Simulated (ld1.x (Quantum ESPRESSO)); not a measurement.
**At, ultrasoft: configuration errors across variants**

* Element: astatine (At)
* Generator: ld1.x (Quantum ESPRESSO) 7.5
* Type: ultrasoft
* Functional: PBE
* Relativity: scalar-relativistic
* Frozen core: [Xe] 4f14
* Valence charge: 17
* Reference configuration: 5d10 6s2 6p5
* Partial waves: 6s (bound): rcut 1.20, rcutus 1.70 bohr; 6s channel at -1.1 Ry: rcut 1.20, rcutus 1.70 bohr; 6p (bound): rcut 1.40, rcutus 1.95 bohr; 6p channel at 3.45 Ry: rcut 1.40, rcutus 1.95 bohr; 5d (bound): rcut 0.90, rcutus 1.20 bohr; 5d channel at -0.45 Ry: rcut 0.90, rcutus 1.20 bohr
* Local potential: all-electron potential smoothed inside 1.20 bohr (lloc = -1)
* Core correction: Bessel-smoothed model core inside 0.80 bohr
* Augmentation charge: PSQ, inside the norm-conserving radii

All-electron excitation energies from the reference (eV): (1) 5d10 6s2 6p4 10.484; (2) 5d10 6s2 6p3 29.187; (3) 5d10 6s2 6p2 56.813; (4) 5d9 6s2 6p5 46.369; (5) 5d10 6s1 6p5 24.023; (6) 5d10 6s1 6p6 12.865; (7) 5d9 6s2 6p6 34.747.

A true bound ghost makes a file unfit for plane-wave use even where its test errors are small: the radial tests pick states by their node count and pass the ghost by.

Errors AE − PS in meV (a dash: test not solved or not reliable):

```csv
change,(1),(2),(3),(4),(5),(6),(7),bound ghosts
base,-5.9,-21,-61,-60,-16,-8.4,-58,"s, p"
core correction none,-5.3,-16,-36,+44,-5.1,+0.8,+57,"s, p"
core correction Bessel-smoothed model core inside 0.52 bohr,-5.9,-22,-62,-61,-17,-8.7,-60,"s, p"
core correction Bessel-smoothed model core inside 0.60 bohr,-5.9,-22,-62,-61,-17,-8.7,-60,"s, p"
core correction Bessel-smoothed model core inside 0.88 bohr,-5.9,-21,-61,-59,-16,-8.3,-58,"s, p"
core correction Bessel-smoothed model core inside 1.04 bohr,-5.9,-21,-60,-59,-16,-8.2,-58,"s, p"
core correction Bessel-smoothed model core inside 1.18 bohr,-5.9,-21,-60,-60,-16,-8.0,-58,"s, p"
core correction Bessel-smoothed model core inside 1.32 bohr,-5.9,-21,-59,-58,-15,-7.7,-56,"s, p"
```

Q: Give the same row for: core correction Bessel-smoothed model core inside 1.44 bohr.

A: -5.8, -21, -58, -54, -15, -7.2, -51; bound ghosts: s, p.

Cost: 9 timed runs behind this took 3.5 to 3.8 s of wall time each (median 3.7 s), on one thread (processor not recorded).
